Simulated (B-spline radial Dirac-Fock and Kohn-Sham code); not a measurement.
## Auger decay of the N4 hole in Pu

System: the Pu atom in the configuration [Rn] 5f6 7s2.

Method: independent-particle rates on relativistic LDA orbitals of the hole state (multipoles up to L = 3, Coulomb Auger matrix elements, transition energies from Dirac-Fock). Computed with a radial atomic solver. Kinetic energies are configuration averages from the vacuum level; the two-hole energies are estimated from single-hole states.

| transition | kinetic energy (eV) | width (meV) | share (%) |
| --- | --- | --- | --- |
| N4-N6O1 | 33.30 | 804 | 12.5 |
| N4-N6O2 | 104.9 | 709 | 11.0 |
| N4-N6O3 | 169.0 | 837 | 13.0 |
| N4-N6O4 | 277.0 | 827 | 12.8 |
| N4-N6O5 | 286.6 | 861 | 13.4 |
| N4-N7O4 | 289.0 | 886 | 13.7 |
| N4-N6P1 | 346.6 | 151 | 2.4 |
| N4-N6P3 | 381.0 | 116 | 1.8 |
| N4-O3O4 | 493.2 | 114 | 1.8 |
| N4-O4O5 | 609.1 | 143 | 2.2 |

Coster-Kronig rates are the weakest part of this model and often come out 1.5 to 2.5 times too large. The listed channels hold 85 % of the non-radiative rate. Summed by principal shells, of 6.44 eV in all: NNO 82.2 %, NOO 10.0 %, NNP 6.7 %, NOP 0.8 %, NNQ 0.3 %.
